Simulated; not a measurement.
Relaxation of Cu(NCMe)(SH) (C2H4CuNS) with RKS PBE0-D4/def2-SVP.

```sh
$ dft run in.yaml --threads 2 --pin off --events-out ev --progress --plain --max-ram 4352MiB
```

```yaml
crystal:
  periodic: [false, false, false]
  atoms:
    - {symbol: C, position_ang: [0.100750, 0.044830, 0.838040]}
    - {symbol: C, position_ang: [0.141880, 0.071800, 2.261850]}
    - {symbol: Cu, position_ang: [0.062230, 0.023550, -2.050650]}
    - {symbol: N, position_ang: [0.061250, 0.018560, -0.314990]}
    - {symbol: S, position_ang: [0.172930, 0.081120, -4.191510]}
    - {symbol: H, position_ang: [1.044210, 0.588530, 2.590260]}
    - {symbol: H, position_ang: [0.150150, -0.946870, 2.651070]}
    - {symbol: H, position_ang: [-0.732550, 0.597520, 2.646920]}
    - {symbol: H, position_ang: [-1.000840, -0.479030, -4.430990]}
basis:
  gaussian: {orbitals: def2-SVP}
hamiltonian: {xc: pbe0, dispersion: d4}
scf: {lower_state_search: "off"}
output: {orbitals: {seedname: orbitals}}
relax: {f_tol: 0.02, max_steps: 100}
```

Hardware: 2 threads of AMD EPYC 9R45 on a shared host. Wall time 6.5 s.

Positions (Å) and forces (eV/Å) at steps 1, 2, 3, 4, 5, 6 of 6:

```xyz
9
step=1 energy=-59079.3287 eV
C     0.101    0.045    0.838   -0.054   -0.037   -0.348
C     0.142    0.072    2.262    0.021    0.013    0.358
Cu    0.062    0.024   -2.051   -0.035   -0.022   -1.925
N     0.061    0.019   -0.315    0.015    0.017    1.408
S     0.173    0.081   -4.192    0.803    0.386    0.048
H     1.044    0.589    2.590    0.261    0.150    0.173
H     0.150   -0.947    2.651    0.005   -0.292    0.182
H    -0.733    0.598    2.647   -0.248    0.153    0.180
H    -1.001   -0.479   -4.431   -0.769   -0.367   -0.076
9
step=2 energy=-59079.4145 eV
C     0.103    0.046    0.831   -0.046   -0.034   -0.410
C     0.138    0.070    2.269    0.018    0.011    0.166
Cu    0.079    0.030   -2.098    0.055    0.022   -1.227
N     0.070    0.022   -0.327    0.012    0.018    1.380
S     0.188    0.087   -4.241    0.160    0.077    0.043
H     1.042    0.589    2.612    0.066    0.038    0.034
H     0.145   -0.954    2.665   -0.001   -0.078    0.035
H    -0.742    0.597    2.660   -0.067    0.039    0.035
H    -1.022   -0.487   -4.370   -0.198   -0.094   -0.056
9
step=3 energy=-59079.4652 eV
C     0.107    0.048    0.850   -0.024   -0.019   -0.020
C     0.137    0.070    2.296    0.007    0.005    0.044
Cu    0.105    0.039   -2.143   -0.031   -0.016   -0.305
N     0.083    0.028   -0.306    0.043    0.028    0.279
S     0.175    0.079   -4.288   -0.039   -0.019    0.022
H     1.041    0.591    2.645   -0.014   -0.008   -0.015
H     0.144   -0.957    2.691   -0.003    0.012   -0.014
H    -0.748    0.596    2.685    0.009   -0.009   -0.014
H    -1.045   -0.494   -4.431    0.053    0.025    0.024
9
step=4 energy=-59079.4684 eV
C     0.109    0.049    0.854   -0.020   -0.016    0.004
C     0.136    0.069    2.300    0.002    0.002    0.009
Cu    0.105    0.039   -2.160   -0.002   -0.002   -0.032
N     0.087    0.031   -0.302    0.030    0.021    0.012
S     0.176    0.078   -4.302   -0.005   -0.003    0.028
H     1.040    0.590    2.649   -0.002   -0.001   -0.002
H     0.142   -0.958    2.692    0.000    0.002   -0.002
H    -0.750    0.595    2.686    0.001   -0.001   -0.002
H    -1.046   -0.494   -4.418   -0.004   -0.002   -0.014
9
step=5 energy=-59079.4653 eV rejected
C     0.094    0.035    0.853    0.181    0.162    0.216
C     0.138    0.071    2.300   -0.119   -0.120   -0.038
Cu    0.110    0.046   -2.160   -0.017   -0.014    0.072
N     0.093    0.035   -0.301   -0.050   -0.044   -0.163
S     0.174    0.076   -4.294    0.018    0.010   -0.093
H     1.041    0.591    2.649    0.015    0.008   -0.078
H     0.144   -0.956    2.692   -0.008    0.007    0.054
H    -0.748    0.597    2.685   -0.010   -0.004    0.026
H    -1.047   -0.494   -4.423   -0.011   -0.005    0.004
9
step=6 energy=-59079.4688 eV
C     0.112    0.050    0.855   -0.008   -0.006   -0.015
C     0.135    0.068    2.301    0.001    0.003    0.004
Cu    0.109    0.042   -2.161   -0.006   -0.003   -0.010
N     0.095    0.037   -0.301    0.018    0.012    0.017
S     0.172    0.076   -4.303   -0.003   -0.002    0.012
H     1.038    0.589    2.652   -0.001   -0.001    0.000
H     0.140   -0.959    2.692   -0.002    0.001   -0.003
H    -0.751    0.594    2.686   -0.001   -0.002   -0.002
H    -1.050   -0.496   -4.422    0.000    0.000   -0.004
```
